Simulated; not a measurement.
Worked example: the interaction energy

The pair of CH$_{4}$S (SMILES CS, atoms 1–6) and BH$_{3}$O$_{3}$ (SMILES OB(O)O, atoms 7–13), both closed shells, in one local arrangement (a lower one may exist), relaxed at PBE0-D4/def2-TZVP:

C1  (-0.478, -0.255, -2.178)
S2  (0.627, 1.160, -1.978)
H3  (-0.153, -0.892, -2.999)
H4  (-1.461, 0.153, -2.414)
H5  (-0.537, -0.824, -1.251)
H6  (1.688, 0.474, -1.524)
O7  (-0.414, 0.123, 3.086)
B8  (-0.052, 0.240, 1.769)
O9  (-0.358, 1.401, 1.149)
O10  (0.591, -0.757, 1.055)
H11  (-0.202, -0.715, 3.497)
H12  (-0.050, 1.436, 0.228)
H13  (0.800, -1.545, 1.559)
(Å)

Both fragments are computed in the basis of the whole pair.

Computed with an electronic-structure code (basis: def2-TZVPPD and def2-QZVPPD); correlated methods freeze the cores.

Energies in eV:

| quantity | pair | first fragment | second fragment |
| --- | --- | --- | --- |
| Hartree–Fock, triple zeta (X = 3) | -18750.31876 | -11911.86799 | -6838.40364 |
| Hartree–Fock, quadruple zeta (X = 4) | -18750.96964 | -11912.21691 | -6838.70612 |
| MP2 correlation, X = 3 | -32.43964 | -9.96388 | -22.29269 |
| MP2 correlation, X = 4 | -34.84142 | -10.65025 | -23.99421 |
| CCSD(T) correlation, X = 3 | -34.83173 | -11.32160 | -23.33835 |

(1) Work out the interaction energy at the basis limit: extrapolate Hartree–Fock as E(X) = E∞ + A exp(−7.88 √X) and the MP2 correlation as E(X) = E∞ + B X^−2.97 (the exponents that Neese and Valeev fitted for def2-TZVPP and QZVPP, reused here for the diffuse sets), then add CCSD(T) − MP2 in triple zeta.

No T1 diagnostic of these runs exceeds 0.013.

Answers

(1) Each step is linear, so take the differences first (pair − first fragment − second fragment): Hartree–Fock -0.04713 (X = 3) and -0.04661 (X = 4); MP2 correlation -0.18307 and -0.19696; CCSD(T) correlation -0.17178.
Two points give E∞ = E(4) + w [E(4) − E(3)], with w = 1/(exp(7.88 (2 − √3)) − 1) = 0.1377 for Hartree–Fock and w = 1/((4/3)^2.97 − 1) = 0.7407 for the correlation.
Hartree–Fock: -0.04661 + 0.1377 × 0.00052 = -0.0465 eV.
MP2 correlation: -0.19696 + 0.7407 × (-0.01389) = -0.2072 eV.
CCSD(T) − MP2: -0.17178 − (-0.18307) = 0.0113 eV.
Sum: -0.0465 + (-0.2072) + 0.0113 = -0.2424 eV, or -5.59 kcal/mol. Plain CCSD(T) in triple zeta gives -0.2189 eV, so the larger basis shifts the result by -0.0235 eV.

For scale, one of the runs: CCSD(T)/def2-TZVPPD, 364 basis functions, launched by `dft run in.yaml --threads 2 --pin off --events-out ev --progress --plain --max-ram 32768MiB --backend cuda --devices 0, --max-vram 18GiB`. Hardware: 2 CPU threads and a share of one NVIDIA H100, shared host. Wall time 8.5 s; peak host memory 0.84 GiB.
